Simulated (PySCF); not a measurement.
# `Nc1nc(C(F)(F)F)cs1`: 4 charge schemes on one density

Compound: C₄H₃F₃N₂S.
Geometry (PBE0-D3(BJ)/def2-SVP, Å), atoms numbered from 1 in this order:
```xyz
13
C4H3F3N2S angstrom
N      2.760    0.113    0.230
C      1.434    0.313    0.018
N      0.513   -0.571    0.261
C     -0.721   -0.055    0.001
C     -1.923   -0.926    0.217
F     -2.000   -1.350    1.478
F     -1.894   -2.007   -0.565
F     -3.048   -0.257   -0.057
C     -0.778    1.227   -0.455
S      0.828    1.858   -0.559
H      3.028   -0.848    0.405
H      3.431    0.687   -0.259
H     -1.650    1.816   -0.729
```

Density: PBE0/pcSseg-1 (PySCF); schemes: Mulliken, IAO, Hirshfeld and ESP-fitted. Isolated species at its PBE0-D3(BJ)/def2-SVP geometry, gas phase.

Q: Give the atomic charges in each scheme.

A: In e:

```
atom                        environment  Mulliken     IAO  Hirshfeld  ESP-fitted
  N1              aniline-type nitrogen    -0.409  -0.492     -0.179      -0.772
  C2   aromatic carbon bearing nitrogen    +0.209  +0.133     +0.099      +0.461
  N3             pyridine-type nitrogen    -0.436  -0.346     -0.212      -0.471
  C4        substituted aromatic carbon    -0.035  +0.032     -0.018      +0.140
  C5                         CF3 carbon    +0.949  +0.811     +0.253      +0.469
  F6            fluorine of a CF3 group    -0.262  -0.273     -0.094      -0.147
  F7            fluorine of a CF3 group    -0.264  -0.275     -0.096      -0.165
  F8            fluorine of a CF3 group    -0.273  -0.285     -0.088      -0.188
  C9  aromatic CH next to a ring sulfur    -0.278  -0.344     -0.102      -0.349
 S10              thiophene-type sulfur    +0.245  +0.268     +0.086      +0.003
 H11                       N–H hydrogen    +0.212  +0.296     +0.148      +0.381
 H12                       N–H hydrogen    +0.208  +0.284     +0.143      +0.383
 H13                  aromatic hydrogen    +0.135  +0.191     +0.059      +0.255
```

Mean size of the charges over all atoms: ESP-fitted 0.322 e, IAO 0.310 e, Mulliken 0.301 e, Hirshfeld 0.121 e. Each set sums to the total charge, 0, to within 0.001 e. The Hirshfeld scheme divides the density at each point in proportion to the densities of the neutral, spherically averaged free atoms.

Lowest charge. The schemes don't all agree: Mulliken N3 (-0.436); IAO N1 (-0.492); Hirshfeld N3 (-0.212); ESP-fitted N1 (-0.772).

Highest charge. All schemes agree: Mulliken C5 (+0.949); IAO C5 (+0.811); Hirshfeld C5 (+0.253); ESP-fitted C5 (+0.469).

Q: How closely do the schemes follow one another over all atoms?

A: Correlation coefficient and root-mean-square difference: Mulliken with IAO 0.98, 0.071 e; IAO with Hirshfeld 0.96, 0.229 e; Mulliken with Hirshfeld 0.95, 0.242 e; Hirshfeld with ESP-fitted 0.92, 0.257 e; IAO with ESP-fitted 0.87, 0.188 e; Mulliken with ESP-fitted 0.83, 0.219 e.

Q: How many electrons does the Hirshfeld scheme count on C4?

A: Z − q = 6 − (-0.018) = 6.018.

The PBE0/pcSseg-1 NMR shielding run behind this (13 atoms in its input) took 36 s of wall time on one thread (processor not recorded).
